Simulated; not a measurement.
`[F][InH][SeH]` + `C=C(F)[SiH3]` → `C=C(F)[SiH2][SeH]` + `[F][InH2]`  (formal exchange of groups at the Se–In bond)

Computed with an electronic-structure code on PBE0-D4/def2-TZVP structures; ΔE is electronic, products minus reactants. CBS: MP2 limit from def2 TZ/QZ plus the TZ coupled-cluster correction, frozen cores. Functionals use def2-TZVPP. B3LYP here is the variant with VWN-RPA as its local correlation; programs differ in this. Elements past krypton have def2 core potentials. For In, Se outer-core shells are correlated without core-valence functions, which leaves a few kJ/mol of doubt a bond. Scalar relativity is left out up to krypton. One conformer a species, not always the lowest.

`[F][InH][SeH]`:

```xyz
5

F    -0.427   -1.588   -0.959
In    0.283   -0.494    0.496
Se   -0.109    1.896   -0.037
H     1.002   -1.312    1.798
H    -0.750    1.498   -1.298
```

`C=C(F)[SiH3]`:

```xyz
9

C    -1.356   -0.527    0.606
C    -0.512    0.402    0.186
F    -0.882    1.703    0.248
Si    1.207    0.123   -0.515
H    -2.334   -0.271    0.998
H    -1.071   -1.570    0.561
H     1.458   -1.339   -0.516
H     1.279    0.661   -1.896
H     2.211    0.819    0.328
```

`C=C(F)[SiH2][SeH]`:

```xyz
10

C     1.756   -0.375    0.028
C     0.604   -0.161    0.644
F     0.605    0.250    1.929
Si   -1.089   -0.374   -0.130
Se   -2.272    1.567   -0.160
H     2.707   -0.232    0.529
H     1.758   -0.705   -1.003
H    -0.858   -0.913   -1.492
H    -1.920   -1.295    0.680
H    -1.290    2.237   -1.024
```

`[F][InH2]`:

Z-matrix (Å, degrees):
```
In
F 1 1.961
H 1 1.702 2 110.4
H 1 1.702 2 110.4 3 180.0
```

| level | ΔE (kJ/mol) |
| --- | --- |
| r2SCAN-D4 | 48.8 |
| ωB97M-V | 47.0 |
| B2PLYP | 54.0 |
| r2SCAN | 49.8 |
| B3LYP | 55.0 |
| MP2/def2-QZVPP | 51.8 |
| SCS-MP2/def2-QZVPP | 52.6 |
| HF/CBS(def2) | 59.4 |

Problem. What does CCSD(T)/CBS give? (An estimate is asked.)

Solution. Computed: +52.4 kJ/mol. The listed levels differ from it by -3.6, -5.4, 1.6, -2.6, 2.6, -0.6, 0.2, 7.0 kJ/mol.

Largest T1 diagnostic among the species: 0.016.

In def2-TZVPP, CCSD(T) changes the Hartree–Fock value by −9.4 kJ/mol (the triples alone add −0.6 kJ/mol) and MP2 changes it by −9.0 kJ/mol. The D4 term adds −5.2 kJ/mol with B3LYP and −3.0 kJ/mol with PBE0; it sums over pairs of atoms, weighted by their polarisabilities, and B3LYP, whose exchange is more repulsive, gets the larger term.

CCSD(T)/CBS has its own doubt, a few kJ/mol and more with outer-core shells, so smaller differences from it don't rank the levels.

Wall-clock times of runs on species here (4 to 10 atoms): PBE0-D4/def2-TZVPP single point (4 runs), 0.9 to 4 s each on 2 to 4 threads; B97M-V/def2-TZVPP single point (3 runs), 2.1 to 11 s each on 2 threads; wB97M-V/def2-TZVPP single point (4 runs), 2.9 to 15 s each on 2 to 4 threads; CCSD(T)/def2-QZVPP single point (2 runs), 13 to 46 s each on 2 threads, plus one NVIDIA H100 GPU for one of the runs; PBE0-D4/def2-TZVP relaxation (4 runs), 6 to 45 s each on 2 to 4 threads; PBE0-D4/def2-TZVP vibrational analysis (3 runs), 18 s to 1.9 min each on 2 threads. They ran on various AMD EPYC and Arm Neoverse processors (where recorded). Some hosts and some GPUs were shared with other jobs. The program was a development build.
